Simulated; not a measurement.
Cm XIV, 83 electrons, occupied as [Hg] 5f1 6p2.

Calculated with a radial shooting solver on a logarithmic mesh with Libxc functionals: non-relativistic Kohn-Sham, LB94 model potential, spin-polarised, spherical densities, point nucleus; open shells are filled with parallel spins first (spin-orbit coupling, left out, can overturn this in heavy ions); relativity is left out, which matters for an element this heavy.

Energy parts (hartree):
kinetic: 28393.4244
electron-nucleus: -66595.9449
Hartree: 10309.8876
(The LB94 potential has no energy functional, so no total or exchange-correlation energy is given.)

Orbitals (lengths in bohr, moments of r in powers of bohr; <r^-3> diverges for s and p1/2; r(max) is where P^2 peaks):
| orbital | occ. | eigenvalue (hartree) | r(max) | <r^2> | <r^-3> | <r^4> |
|---|---|---|---|---|---|---|
| 1s up | 1 | -4050.996 | 0.01046 | 0.0003307 | - | 2.751e-07 |
| 1s down | 1 | -4050.996 | 0.01046 | 0.0003307 | - | 2.751e-07 |
| 2s up | 1 | -716.8314 | 0.05648 | 0.005060 | - | 0.00004271 |
| 2s down | 1 | -716.8288 | 0.05648 | 0.005060 | - | 0.00004271 |
| 2p up | 3 | -695.1498 | 0.04368 | 0.003708 | 32270 | 0.00002638 |
| 2p down | 3 | -695.1448 | 0.04368 | 0.003708 | 32270 | 0.00002638 |
| 3s up | 1 | -190.2764 | 0.1522 | 0.03025 | - | 0.001351 |
| 3s down | 1 | -190.2686 | 0.1522 | 0.03025 | - | 0.001351 |
| 3p up | 3 | -179.4939 | 0.1425 | 0.02752 | 7376 | 0.001166 |
| 3p down | 3 | -179.4862 | 0.1425 | 0.02752 | 7376 | 0.001166 |
| 3d up | 5 | -159.2662 | 0.1108 | 0.02073 | 1349 | 0.0007369 |
| 3d down | 5 | -159.2610 | 0.1108 | 0.02073 | 1349 | 0.0007368 |
| 4s up | 1 | -55.84669 | 0.3305 | 0.1340 | - | 0.02530 |
| 4s down | 1 | -55.84179 | 0.3305 | 0.1340 | - | 0.02531 |
| 4p up | 3 | -50.77128 | 0.3267 | 0.1338 | 1935 | 0.02572 |
| 4p down | 3 | -50.76613 | 0.3268 | 0.1338 | 1935 | 0.02573 |
| 4d up | 5 | -41.27403 | 0.3135 | 0.1310 | 328.4 | 0.02599 |
| 4d down | 5 | -41.26843 | 0.3135 | 0.1311 | 328.3 | 0.02600 |
| 4f up | 7 | -28.07607 | 0.2626 | 0.1193 | 87.31 | 0.02449 |
| 4f down | 7 | -28.06870 | 0.2626 | 0.1193 | 87.29 | 0.02450 |
| 5s up | 1 | -18.85967 | 0.6661 | 0.5346 | - | 0.3938 |
| 5s down | 1 | -18.84779 | 0.6662 | 0.5355 | - | 0.3952 |
| 5p up | 3 | -16.80317 | 0.6828 | 0.5721 | 508.5 | 0.4565 |
| 5p down | 3 | -16.79325 | 0.6829 | 0.5732 | 507.8 | 0.4584 |
| 5d up | 5 | -13.13765 | 0.7212 | 0.6680 | 75.95 | 0.6416 |
| 5d down | 5 | -13.13270 | 0.7218 | 0.6696 | 75.75 | 0.6442 |
| 5f down | 0 | -8.65915 | 0.8131 | 0.9331 | 14.78 | 1.327 |
| 5f up | 1 | -8.65741 | 0.8110 | 0.9339 | 14.82 | 1.335 |
| 6s up | 1 | -8.59424 | 1.288 | 1.908 | - | 4.868 |
| 6s down | 1 | -8.58404 | 1.282 | 1.887 | - | 4.769 |
| 6p up | 2 | -7.80178 | 1.354 | 2.118 | 149.9 | 6.026 |
| 6p down | 0 | -7.78207 | 1.347 | 2.094 | 153.9 | 5.903 |
| 6d up | 0 | -6.43968 | 1.512 | 2.648 | 21.71 | 9.478 |
| 6d down | 0 | -6.40207 | 1.503 | 2.623 | 22.35 | 9.338 |
| 7s up | 0 | -5.05475 | 2.226 | 5.145 | - | 34.70 |
| 7s down | 0 | -5.02004 | 2.226 | 5.176 | - | 35.05 |

The highest occupied level is 6p up at -212.30 eV. The configuration is held as typed, so some empty levels lie below it. The spin density at the nucleus is -2.459 e/bohr^3 (1s -0.391, 2s 0.371, 3s -0.117, 4s 1.019, 5s 0.414, 6s -3.755). The density falls to 0.001 e/bohr^3 at r = 2.57 bohr.

The calculation behind this needed 0.33 s on one thread (processor not recorded).
